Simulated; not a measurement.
Reactions of `CN[SiH](Cl)Cl`.

Isolated molecules relaxed with PBE0-D4/def2-TZVP; ΔE leaves out vibrations. CBS: MP2 limit from def2 TZ/QZ plus the TZ coupled-cluster correction, frozen cores. This one scheme is used for every species. No spin–orbit coupling; open shells (•) take unrestricted orbitals. One conformer a species, not always the lowest.

(1) Order these by ΔE at CCSD(T)/CBS, lowest first. (Estimate.)
A. `CN[SiH](Cl)Cl` + `OC(F)(F)F` → `FC(F)(F)O[SiH](Cl)Cl` + CH₃NH₂
B. `CN[SiH](Cl)Cl` → `[CH3]`• + `[NH][SiH](Cl)Cl`•
C. `CN[SiH](Cl)Cl` + `[SiH3][NH][AlH][Cl]` → `[SiH3]N[SiH](Cl)Cl` + `C[NH][AlH][Cl]`
D. `CN[SiH](Cl)Cl` + SiH₄ → `CN[SiH]([SiH3])Cl` + HCl
E. `CN[SiH](Cl)Cl` → `N[SiH](Cl)CCl`
F. `CN[SiH](Cl)Cl` + `C[SiH](O)O` → `O[SiH](O)C[SiH](Cl)Cl` + CH₃NH₂
G. `CN[SiH](Cl)Cl` + `[CH3][Al]([OH])[OH]` → `C[O][Al]([CH3])[OH]` + `N[SiH](Cl)Cl`

Largest T1 diagnostic: 0.012, for `C[O][Al]([CH3])[OH]`.

Results:

(1) A (-0.20 eV), C (+0.02 eV), G (+0.26 eV), F (+0.47 eV), E (+0.92 eV), D (+1.10 eV), B (+4.29 eV).

Wall times of runs on species here: PBE0-D4/def2-TZVP vibrational analysis (16 runs), 1.5 s to 6.6 min each. They ran on 2 to 4 threads of various AMD EPYC, Arm Neoverse and Intel Xeon processors (where recorded). Some shared hosts; development build.
